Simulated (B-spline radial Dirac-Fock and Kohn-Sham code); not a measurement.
Electron-impact ionisation of Fe⁺

System: the Fe⁺ ion, configuration [Ar] 3d6 4s1.

Calculated with a B-spline atomic structure program, using the relativistic binary-encounter-Bethe (RBEB) model with Dirac-Fock orbital kinetic energies; direct ionisation only. For shells bound by less than 100 eV the term U + B of the denominator is divided by n when n is 3 or more, and by 2 for n = 1, 2 in singly charged ions. Excitation-autoionisation and multiple ionisation are left out; it is a semi-empirical estimate, least reliable for totals near the maximum.

Orbital inputs (open shells are filled statistically over j, and the NIST value is set on the highest orbital of the configuration average):

```csv
subshell,N,B (eV),source of B,U (eV)
1s,2,7187.6,Dirac-Fock −ε,9105.7
2s,2,891.9,Dirac-Fock −ε,1695.9
2p1/2,2,766.1,Dirac-Fock −ε,1655.4
2p3/2,4,753.4,Dirac-Fock −ε,1608.4
3s,2,124.4,Dirac-Fock −ε,353.4
3p1/2,2,84.95,Dirac-Fock −ε,309.9
3p3/2,4,83.30,Dirac-Fock −ε,302.1
3d3/2,2.4,24.62,Dirac-Fock −ε,197.6
3d5/2,3.6,24.46,Dirac-Fock −ε,195.9
4s,1,16.20,NIST ionisation energy,31.16
```

Inner-shell cross sections in barn (the model is not trusted for the total of d- and f-block atoms):

| T (eV) | K | L1 | L2 | L3 |
| --- | --- | --- | --- | --- |
| 1000 | – | 2670 | 8610 | 19100 |
| 2000 | – | 20000 | 29300 | 61500 |
| 3000 | – | 25600 | 34700 | 72300 |
| 5000 | – | 27000 | 34900 | 72100 |
| 10000 | 151 | 22500 | 28100 | 57700 |
| 15000 | 325 | 18600 | 22900 | 47000 |
| 20000 | 407 | 15900 | 19500 | 39900 |
| 30000 | 461 | 12500 | 15200 | 31000 |
| 50000 | 452 | 9050 | 10900 | 22300 |
| 100000 | 378 | 5890 | 7050 | 14400 |
| 200000 | 303 | 4080 | 4860 | 9920 |
| 300000 | 273 | 3460 | 4120 | 8400 |
| 1e+06 | 248 | 2810 | 3330 | 6790 |
